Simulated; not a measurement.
A set of 12 reactions (substitution), with CCSD(T)/CBS values in kJ/mol:

```tsv
reaction	ΔE
`FC(F)(F)[SiH3]` + `C[SeH]` → `C[Se]C(F)(F)F` + SiH₄	17.1
`C=C=C(C)S` + H–F → `C=C=C(C)F` + H₂S	46.0
`C[Se]C(O)F` + H–F → `OC(F)F` + `C[SeH]`	-19.5
`CC(S)BO` + H–F → `OBC(F)S` + CH₄	37.3
`C/C(Cl)=C\O` + H–F → `C/C(F)=C\O` + HCl	29.9
`C#CC(=N)S` + CH₃NH₂ → `C#CNC` + `N=CS`	30.5
`N/C(O)=C\O` + H–F → `O/C=C(\O)F` + NH₃	29.4
`C=CCC=C` + `[OH][InH2]` → `C=C[O][InH2]` + `C=CC`	20.5
`O[SiH2]C(F)Br` + H₂Te → `O[SiH2]C(F)[TeH]` + HBr	-25.4
`C[Se]C(O)F` + `F[C]1(S)[NH][AlH]1` → `CS[C]1(F)[NH][AlH]1` + `OC(F)[SeH]`	-5.0
`C#CCNC#C` + `O=CO` → `C#CCOC=O` + `C#CN`	18.7
`C=CN(C)C` + `C=C(N)O` → `C=COC(=C)N` + `CNC`	49.0
```

Computed with an electronic-structure code on PBE0-D4/def2-TZVP structures; ΔE is electronic, products minus reactants. CBS: MP2 limit from def2 TZ/QZ plus the TZ coupled-cluster correction, frozen cores. This one scheme is used for every species. Double bonds are as drawn, so ΔE can hold a change between cis and trans. Functionals use def2-TZVPP. B3LYP here is the variant with VWN-RPA as its local correlation; programs differ in this. Elements past krypton have def2 core potentials. For Br, In, Se, Te outer-core shells are correlated without core-valence functions, which leaves a few kJ/mol of doubt a bond. Scalar relativity is left out up to krypton. One conformer a species, not always the lowest.

Task: Give the mean, mean absolute and largest difference (level minus CCSD(T)/CBS, kJ/mol) for: PBE-D4, r2SCAN-D4, PBE0-D4, ωB97X-V, ωB97M-V, B2PLYP, PBE, r2SCAN, B3LYP, HF/def2-TZVPP, CCSD(T)/def2-TZVPP, MP2/def2-QZVPP, MP2/CBS(def2), CCSD/CBS(def2). (Best estimate.)

Result: Computed: 
```json
{"level": "PBE-D4", "mean": "-5.7", "mean absolute": "6.9", "largest": "-15.8"}
{"level": "r2SCAN-D4", "mean": "-7.9", "mean absolute": "9.7", "largest": "-18.7"}
{"level": "PBE0-D4", "mean": "-4.6", "mean absolute": "6.5", "largest": "-11.4"}
{"level": "ωB97X-V", "mean": "-8.1", "mean absolute": "9.8", "largest": "-18.7"}
{"level": "ωB97M-V", "mean": "-6.7", "mean absolute": "8.1", "largest": "-15.5"}
{"level": "B2PLYP", "mean": "-5.9", "mean absolute": "7.5", "largest": "-17.3"}
{"level": "PBE", "mean": "-7.8", "mean absolute": "9.0", "largest": "-21.7"}
{"level": "r2SCAN", "mean": "-8.5", "mean absolute": "10.3", "largest": "-20.3"}
{"level": "B3LYP", "mean": "-10.5", "mean absolute": "13.0", "largest": "-29.4"}
{"level": "HF/def2-TZVPP", "mean": "-13.0", "mean absolute": "18.1", "largest": "-44.6"}
{"level": "CCSD(T)/def2-TZVPP", "mean": "-2.4", "mean absolute": "3.7", "largest": "-8.9"}
{"level": "MP2/def2-QZVPP", "mean": "5.3", "mean absolute": "6.1", "largest": "14.9"}
{"level": "MP2/CBS(def2)", "mean": "6.3", "mean absolute": "7.4", "largest": "17.7"}
{"level": "CCSD/CBS(def2)", "mean": "-1.1", "mean absolute": "2.3", "largest": "-4.5"}
```

The largest T1 diagnostic in the set is 0.017, for `[OH][InH2]` (customary mark 0.02).

CCSD(T)/CBS is a level of theory with its own doubt, and the functionals carry their triple-zeta basis error, so these figures describe this set and don't rank the functionals.

Wall times of runs on species here (2 to 14 atoms): PBE-D4/def2-TZVPP single point (42 runs), 0.2 to 9 s each on 2 to 4 threads; r2SCAN-D4/def2-TZVPP single point (42 runs), 0.45 to 15 s each on 2 to 4 threads; wB97X-V/def2-TZVPP single point (42 runs), 0.4 to 28 s each on 2 to 4 threads; CCSD(T)/def2-QZVPP single point (13 runs), 0.75 s to 8 min each on 2 threads, plus one NVIDIA H100 GPU for 3 of the runs; MP2/def2-QZVPP single point (29 runs), 4.9 to 69 s each on 2 to 4 threads, plus one NVIDIA H100 GPU for one of the runs; CCSD(T)/def2-TZVPP single point (42 runs), 0.25 s to 6.2 min each on 2 to 4 threads, plus one NVIDIA H100 GPU for 2 of the runs. They ran on various AMD EPYC, Arm Neoverse and Intel Xeon processors (where recorded). Some hosts and some GPUs were shared, and the program was a development build.
